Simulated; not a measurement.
B3LYP has the VWN-RPA correlation part, as in Gaussian. 

Cartesian coordinates (Å):
```xyz
23

Ge     0.2038    -0.1308     0.1694
Ge     0.2149    -2.0784    -2.1644
Ge    -2.0367    -0.0754    -1.8885
Ge    -1.8261    -2.3902     0.0494
O      1.1372    -1.0559    -1.0427
O     -0.9755     0.8209    -0.7839
O     -0.7782    -1.3486     1.0349
O     -2.8670    -1.2895    -0.8852
O     -0.7558    -3.1662    -1.1429
O     -0.9541    -0.9974    -2.9601
H      1.0924    -2.8260    -3.1521
H     -3.0007     0.8148    -2.6520
H     -2.6167    -3.3926     0.8708
C      1.2807     0.9819     1.3192
C      2.1067     1.9464     0.4725
C      0.3858     1.6840     2.3370
H      1.9534     0.2799     1.8413
H      2.7513     2.5653     1.1175
H      1.4581     2.6264    -0.1018
H      2.7527     1.4144    -0.2419
H     -0.3331     2.3533     1.8388
H     -0.1869     0.9662     2.9431
H      0.9939     2.2976     3.0214
```
Charge 0, multiplicity 1.

**Question.** What is the computed dipole moment, total energy, HOMO–LUMO gap, HOMO and LUMO (B3LYP-D3(BJ)/def2-SVP // PBE0-D3(BJ)/def2-SVP)?

**Answer.** 
- dipole moment: 1.53 D
- total energy: -8878.7592 Ha
- HOMO–LUMO gap: 7.91 eV
- HOMO: -8.18 eV
- LUMO: -0.26 eV
